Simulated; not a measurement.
Reactions of C₃H₈Ge (`CC=[CH][GeH3]`).

Gas-phase electronic energies from the program, PBE0-D4/def2-TZVP geometries. CCSD(T)/CBS is the MP2 limit (def2-TZVPP, def2-QZVPP) plus CCSD(T) − MP2 in def2-TZVPP, frozen cores. This one scheme is used for every species. Double bonds are as drawn, so ΔE can hold a change between cis and trans. DFT in def2-TZVPP. Triplets are unrestricted, without spin–orbit coupling. Elements past krypton have def2 core potentials. For Br, Ge, I outer-core shells are correlated without core-valence functions, which leaves a few kJ/mol of doubt a bond. Scalar relativity is left out up to krypton. One conformer a species, not always the lowest.

```
                                                                 reaction  CCSD(T)/CBS(def2) (kJ/mol)
                   `C/C=[CH]/[GeH3]` → `C=[CH][GeH3]` + `[CH2]` (triplet)                         449
                                      `C/C=[CH]/[GeH3]` → `C[CH](C)[GeH]`                          37
              `C/C=[CH]/[GeH3]` + `COC(O)F` → `COC(F)OC` + `C=[CH][GeH3]`                          64
            `C/C=[CH]/[GeH3]` + `FC(Br)I` → `F[CH]([GeH3])Br` + `C/C=C/I`                          -5
                                 `C/C=[CH]/[GeH3]` → `C[CH]1[CH2][GeH2]1`                          44
`C/C=[CH]/[GeH3]` + `[SiH3][SiH2]SS` → `CSS[SiH2][SiH3]` + `C=[CH][GeH3]`                           6
                                `C/C=[CH]/[GeH3]` → `C1[CH2][GeH2][CH2]1`                           ?
                               `C/C=[CH]/[GeH3]` + H₂O → `C/C=C/O` + GeH₄                           ?
               `C/C=[CH]/[GeH3]` + `NP(O)O` → `O[P](O)[GeH3]` + `C/C=C/N`                           ?
   `C/C=[CH]/[GeH3]` + `[SiH3][SiH2]S` → `[SiH3][SiH2][S][GeH3]` + `C=CC`                         -62
```

Question: Fill in the missing values. (Best estimate.)

Answer: Computed: `C/C=[CH]/[GeH3]` → `C1[CH2][GeH2][CH2]1`: -9.4 kJ/mol; `C/C=[CH]/[GeH3]` + H₂O → `C/C=C/O` + GeH₄: +59.7 kJ/mol; `C/C=[CH]/[GeH3]` + `NP(O)O` → `O[P](O)[GeH3]` + `C/C=C/N`: +73.5 kJ/mol.

Largest T1 diagnostic: 0.014, for `O[P](O)[GeH3]`.

Wall-clock times of runs on species here (3 to 13 atoms): PBE0-D4/def2-TZVPP single point (22 runs), 0.2 to 6.5 s each on 2 to 4 threads, plus one NVIDIA H100 GPU for one of the runs; CCSD(T)/def2-TZVPP single point (22 runs), 0.3 s to 16 min each on 2 to 4 threads, plus one NVIDIA H100 GPU for one of the runs. They ran on various AMD EPYC, Arm Neoverse and Intel Xeon processors (where recorded). Some hosts and some GPUs were shared, so the times are rough. The program was a development build.
